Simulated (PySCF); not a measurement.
C$_{2}$H$_{10}$BN, triplet, at the geometry of the source list (a higher spin typed on purpose: for a closed-shell molecule this is an excited state), with bond 13-7 at 2.0 times its length.

Input for PySCF:
```python
from pyscf import gto, scf, dft

mol = gto.Mole()
mol.atom = '''
    B     1.254600    0.282200    0.816900
    H     1.849000   -0.723300    1.065500
    H     1.762900    0.917500   -0.054900
    H     1.034600    0.930100    1.796600
    C    -0.107100   -1.141100   -0.837500
    N    -0.217400   -0.189400    0.258000
    C    -1.038500    0.953500   -0.113200
    H    -1.089700   -1.478700   -1.181600
    H     0.417600   -0.663300   -1.663600
    H     0.478500   -1.999100   -0.515800
    H    -0.638800   -0.653200    1.058500
    H    -2.040800    0.648400   -0.429200
    H    -0.062500    2.010900   -1.748400
    H    -1.114400    1.634100    0.731300
'''
mol.basis = '6-31g'
mol.charge = 0
mol.spin = 2
mol.verbose = 4
mol.build()

mf = dft.UKS(mol)
mf.xc = 'r2scan'
mf.kernel()
```

Task: Give the Mulliken (on the basis functions themselves) charges in atom order at the level R2SCAN/6-31G in PySCF.

Result: B1 -0.03, H2 -0.08, H3 -0.06, H4 -0.09, C5 -0.34, N6 -0.66, C7 -0.08, H8 0.17, H9 0.22, H10 0.22, H11 0.38, H12 0.16, H13 -0.01, H14 0.19

Task: Predict the nuclear repulsion energy from R2SCAN/6-31G.

Result: 134.0193 Eh

Task: Give the dipole moment at the level R2SCAN/6-31G.

Result: 5.50 D

Task: What is the computed total energy (R2SCAN/6-31G)?

Result: -161.4639 Eh

These values belong to the state on which the SCF converged, which isn't shown to be the lowest.
